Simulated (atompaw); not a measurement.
## Logarithmic derivatives: Sc (Z = 21), PAW (atompaw)

| Property | Result |
| --- | --- |
| Element | Sc (Z = 21) |
| Generator | atompaw 4.2.0.5 |
| Type | PAW |
| Functional | PBE |
| Relativity | scalar-relativistic |
| Frozen core | [Ar] |
| Valence charge | 3 |
| Reference configuration | 3d1 4s1.5 4p0.5 |
| Partial waves | 4s (bound): rc 3.00 bohr; 4s channel at 0.35 Ry: rc 3.00 bohr; 4p (bound): rc 3.00 bohr; 4p channel at 0.55 Ry: rc 2.90 bohr; 3d (bound): rc 1.45 bohr; 3d channel at 4.45 Ry: rc 3.00 bohr |
| Local potential | troulliermartins scheme with l = 3 at 0 Ry, radius 2.70 bohr |
| Core correction | smooth core density matched at 1.70 bohr |
| Augmentation charge | sinc compensation charge, radius 2.90 bohr; PAW radius 3.00 bohr; waves and projectors: custom rrkj gramschmidtortho |

The phase is arctan(r·u′/u) with u = r·R(r), unwrapped; energies in Ry, scanned from -2 to 5 Ry. A pole is an energy at which the radial function vanishes at the test radius. The pseudo phase is shifted by a multiple of π to meet the all-electron one at the reference energy, and phase errors are pseudo minus all-electron; the curves can meet again beyond the range given. Levels narrower than the energy grid can be missing from the lists of poles.

| channel | radius (bohr) | reference energy (Ry) | poles, all-electron | poles, pseudo | unbroken range about the reference energy with phases within 0.05 rad | phase error 1 Ry above the reference energy (rad) |
| --- | --- | --- | --- | --- | --- | --- |
| s | 3.01 | -0.33 | 1.41 | 1.24, 1.48 | below 1.2 | -0.000 |
| p | 3.01 | -0.13 | 2.17 | 1.65, 2.75 | below 1.6 | -0.002 |
| d | 3.01 | -0.28 | -0.08, 3.39 | -0.08, 3.38 | below 1.1 | -0.015 |

Phases in the d channel:

```
E (Ry)  all-electron  pseudo
 -2.00         1.332   1.332
 -1.76         1.315   1.314
 -1.52         1.293   1.292
 -1.28         1.263   1.262
 -1.04         1.218   1.217
 -0.80         1.137   1.135
 -0.56         0.920   0.917
 -0.32        -0.578  -0.579
 -0.08        -1.566  -1.568
  0.16        -1.753  -1.757
  0.40        -1.866  -1.873
  0.64        -1.984  -1.995
  0.88        -2.155  -2.178
  1.12        -2.474  -2.526
  1.36        -3.110  -3.200
  1.60        -3.825  -3.885
  1.84        -4.209  -4.237
  2.08        -4.398  -4.412
  2.32        -4.505  -4.514
  2.56        -4.576  -4.581
  2.80        -4.626  -4.630
  3.04        -4.666  -4.668
  3.28        -4.698  -4.700
  3.52        -4.727  -4.728
  3.76        -4.754  -4.755
  4.00        -4.781  -4.781
  4.24        -4.809  -4.809
  4.48        -4.841  -4.841
  4.72        -4.879  -4.879
  4.96        -4.928  -4.929
```

Timing: the atompaw run behind this took 6.9 s of wall time on one thread (processor not recorded).
